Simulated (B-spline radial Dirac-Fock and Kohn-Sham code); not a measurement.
**Cm⁴⁵⁺: scattering cross sections and density moments**

System: Cm⁴⁵⁺ in the configuration [Kr] 4d10 4f5.

Input of the calculation (task.json; shells as n, l, electrons):

```json
{"items": [{
  "Z": 96,
  "q": 45,
  "cfg": [[1, 0, 2], [2, 0, 2], [2, 1, 6], [3, 0, 2], [3, 1, 6], [3, 2, 10], [4, 0, 2], [4, 1, 6], [4, 2, 10], [4, 3, 5]],
  "A": 247,
  "rrms": 5.8153,
  "do": ["scatter"],
  "s": [0.0, 0.05, 0.1, 0.15, 0.2, 0.25, 0.3, 0.35, 0.4, 0.45, 0.5, 0.6, 0.7, 0.8, 0.9, 1.0, 1.1, 1.2, 1.4, 1.6, 1.8, 2.0, 2.5, 3.0, 3.5, 4.0, 5.0, 6.0],
  "pz": [0, 0.1, 0.2, 0.3, 0.4, 0.5, 0.6, 0.8, 1.0, 1.2, 1.4, 1.6, 1.8, 2.0, 2.5, 3.0, 4.0, 5.0, 7.0, 10.0, 15.0, 20.0, 30.0, 40.0, 60.0, 100.0],
  "hv_scatter": [2000, 5000, 8047.8, 10000, 30000, 50000, 200000, 1000000]
}]}
```

Command: `python xray_run.py task.json out`

These are calculated numbers from a B-spline atomic structure program; the model is Dirac-Fock densities.

* Sum of ⟨r⟩: 9.771 bohr
* Sum of ⟨r²⟩: 2.782 bohr²
* Sum of ⟨1/r⟩: 778.49 per bohr
* Langevin diamagnetic susceptibility: -2.20 × 10⁻⁶ cm³/mol
* Lamb shielding (α²/3)Σ⟨1/r⟩: 13820 ppm

Coherent scattering is the Thomson cross section weighted by f₀², without anomalous dispersion; incoherent scattering is Klein-Nishina weighted by S. The Lamb formula is the non-relativistic shielding expression. Electron correlation is left out. A dash stands where the photon energy is too low for the impulse approximation behind that column.

| hν (keV) | coherent (b) | incoherent (b) | incoherent per electron (b) |
| --- | --- | --- | --- |
| 2 | 1712 | – | – |
| 5 | 1623 | – | – |
| 8.0478 | 1476 | – | – |
| 10 | 1364 | – | – |
| 30 | 529.3 | 10.27 | 0.201 |
| 50 | 276.0 | 14.45 | 0.283 |
| 200 | 29.64 | 17.64 | 0.346 |
| 1000 | 1.513 | 10.53 | 0.206 |

Incoherent scattering overtakes coherent scattering between 200 and 1000 keV.
